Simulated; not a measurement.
Spin states of IrH4, started square planar. Each multiplicity (2, 4, 6) was relaxed separately, from its own PBE0/def2-TZVP with def2 ECPs geometry; that of the doublet:

```xyz
5

Ir     0.0038     0.0063     0.6406
H      1.1219    -0.0009    -0.3965
H     -0.0034     1.5050     0.0545
H     -1.1271    -0.0067    -0.3825
H      0.0047    -1.5036     0.0839
```

Charge 0. Energies are electronic, without zero-point terms. Only these multiplicities were tried. The multiplicity alone is fixed; the spatial state is the one that the search reached.

### Question
What spin state does CCSD(T)/def2-TZVP with def2 ECPs (unrestricted) prefer here?

### Answer
Doublet < quartet < sextet. The doublet lies lowest; the quartet follows 38.6 kcal/mol above it.

| state | ΔE (kcal/mol) | <S²> of the reference | point group | bonding | Hessian |
|---|---|---|---|---|---|
| doublet | 0.0 | 0.77 | C2v | same bonds, four-coordinate with largest angles of 139° and 96° | minimum |
| quartet | 38.6 | 3.77 | Cs | same bonds, four-coordinate with largest angles of 141° and 138° | minimum |
| sextet | 100.9 | 8.76 | Td | same bonds, tetrahedral | minimum |

- doublet: distances Ir1–H2 1.530 Å, Ir1–H3 1.606 Å, Ir1–H4 1.530 Å, Ir1–H5 1.606 Å; angles at Ir1 76, 76, 76, 76, 96, 139°.
- quartet: distances Ir1–H2 1.613 Å, Ir1–H3 1.619 Å, Ir1–H4 1.632 Å, Ir1–H5 1.619 Å; angles at Ir1 69, 69, 107, 107, 138, 141°.
- sextet: distances Ir1–H2 1.692 Å, Ir1–H3 1.692 Å, Ir1–H4 1.692 Å, Ir1–H5 1.692 Å; angles at Ir1 109, 109, 109, 109, 109, 109°.

Frozen orbitals beyond the core potentials: 0. Spin–orbit coupling is left out, which matters for heavy atoms.
